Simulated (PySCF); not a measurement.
Species: `CP1(=N[SiH3])CC1`. The columns A, B, C and D hold Mulliken, IAO, Hirshfeld and ESP-fitted charges (e) of one PBE0/pcSseg-1 density (PySCF), in a shuffled order. Coordinates in Å (GFN2-xTB); the density's dipole moment is (-3.76, 0.94, 0.38) D.

| atom | x | y | z | A | B | C | D |
| --- | --- | --- | --- | --- | --- | --- | --- |
| C1 | -1.479 | -1.698 | 0.138 | -0.143 | -0.648 | -0.439 | -0.858 |
| P2 | -0.259 | -0.358 | 0.010 | +0.394 | +1.308 | +0.686 | +0.694 |
| N3 | 1.199 | -0.905 | -0.131 | -0.393 | -1.030 | -0.773 | -0.647 |
| Si4 | 2.661 | 0.002 | -0.220 | +0.303 | +0.738 | +0.609 | +0.515 |
| C5 | -0.876 | 1.138 | 0.843 | -0.130 | -0.537 | -0.415 | -0.374 |
| C6 | -1.024 | 1.129 | -0.712 | -0.131 | -0.537 | -0.415 | -0.365 |
| H7 | -1.301 | -2.238 | 1.066 | +0.061 | +0.176 | +0.168 | +0.264 |
| H8 | -2.488 | -1.294 | 0.121 | +0.056 | +0.162 | +0.138 | +0.264 |
| H9 | -1.323 | -2.376 | -0.699 | +0.062 | +0.179 | +0.169 | +0.264 |
| H10 | 3.672 | -1.033 | -0.405 | -0.086 | -0.135 | -0.114 | -0.110 |
| H11 | 2.675 | 0.959 | -1.337 | -0.097 | -0.167 | -0.133 | -0.134 |
| H12 | 2.914 | 0.776 | 1.005 | -0.097 | -0.165 | -0.130 | -0.135 |
| H13 | -1.798 | 1.128 | 1.409 | +0.049 | +0.160 | +0.154 | +0.154 |
| H14 | -0.153 | 1.840 | 1.237 | +0.052 | +0.167 | +0.170 | +0.160 |
| H15 | -0.390 | 1.828 | -1.243 | +0.052 | +0.168 | +0.170 | +0.157 |
| H16 | -2.036 | 1.112 | -1.094 | +0.049 | +0.160 | +0.154 | +0.151 |

Q: Which column most likely holds the ESP-fitted charges?

A: D. Σ q r misses the density's dipole by 0.03 D (D), 0.56 D (C), 0.79 D (B), 0.94 D (A). Charges fitted to the outside potential are the only set here that is tied to the molecule's multipoles.

Q: And the Hirshfeld charges?

A: A. The mean sizes are 0.135 e (A), 0.302 e (C), 0.328 e (D), 0.402 e (B), and Hirshfeld charges are commonly the smallest of these schemes.

As computed, A = Hirshfeld, B = IAO, C = Mulliken, D = ESP-fitted. Hydrogens on carbon: Hirshfeld +0.05 to +0.06, IAO +0.16 to +0.18, Mulliken +0.14 to +0.17, ESP-fitted +0.15 to +0.26 e.

The IAO scheme projects the occupied orbitals on a minimal set of polarised atomic orbitals and counts the electrons in each atom's part of it. The Mulliken scheme counts on each atom the diagonal of the density matrix times the overlap matrix over that atom's basis functions.

Isolated species at its GFN2-xTB geometry, gas phase.

The run behind these numbers computed NMR shieldings as well. Rough CPU time on one thread of a shared machine: about 60 s.

Cost: the PBE0/pcSseg-1 NMR shielding run behind this (16 atoms in its input) took 62 s (wall time) on one thread (processor not recorded).
